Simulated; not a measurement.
ZrCp*H3 (C₁₀H₁₈Zr). Charge 0, multiplicity 1. Geometry r2SCAN-D4/def2-SVP, basis def2-TZVP.

```xyz
29

Zr    1.498   -0.229    1.065
C    -1.850   -1.355    1.505
C    -0.909   -0.596    0.620
C    -0.698    0.820    0.635
C    -1.253    1.753    1.665
C     0.143    1.160   -0.468
C     0.554    2.534   -0.900
C     0.458   -0.052   -1.172
C     1.252   -0.125   -2.439
C    -0.191   -1.131   -0.498
C    -0.129   -2.582   -0.856
H    -2.864   -1.365    1.066
H    -1.923   -0.904    2.505
H    -1.534   -2.399    1.637
H    -0.804    2.753    1.591
H    -1.077    1.381    2.688
H    -2.346    1.862    1.549
H     1.587    2.553   -1.280
H    -0.100    2.896   -1.714
H     0.497    3.255   -0.073
H     2.117    0.555   -2.422
H     0.628    0.164   -3.304
H     1.636   -1.138   -2.621
H     0.637   -2.781   -1.618
H    -1.100   -2.932   -1.251
H     0.101   -3.209    0.022
H     2.062    1.502    1.525
H     2.730   -1.175    0.010
H     0.878   -1.214    2.533
```

```csv
run,HOMO (eV),LUMO (eV)
A,-6.72,-1.28
B,-6.82,-1.19
C,-5.72,-2.14
D,-5.86,-1.96
E,-8.89,0.65
```

In the def2 sets Zr takes a core potential; there is no spin–orbit coupling. Single mean-field runs in def2-TZVP are fitted with def2-universal-jkfit.

Problem. The runs used PBE, PBE0, r2SCAN, r2SCAN0, ωB97X-V. Estimate which is which.

Solution. A PBE0 (25 % exact exchange); B r2SCAN0 (25 % exact exchange); C PBE (0 % exact exchange); D r2SCAN (0 % exact exchange); E ωB97X-V (range-separated). Exact exchange lowers occupied and raises empty levels; among semilocal functionals meta-GGAs tend to open the gap a little, and such runs are hard to tell apart. The gap grows from 3.58 eV (PBE) to 9.54 eV (ωB97X-V).

Cost: 5 timed runs behind this (inputs of 29 atoms) needed 4 to 11 s of wall time each (median 6 s), on one NVIDIA H100 GPU, with 2 threads of AMD EPYC 7R13. For example: r2SCAN-D4/def2-TZVP single point, 6 s; wB97X-V/def2-TZVP single point, 11 s. Launch command: `dft run in.yaml --threads 2 --pin off --events-out ev --progress --plain --max-ram 32768MiB --backend cuda --devices 0, --max-vram 18GiB`. This isn't a like-for-like benchmark. The hosts and some GPUs were shared, so the times are rough. The program was a development build.
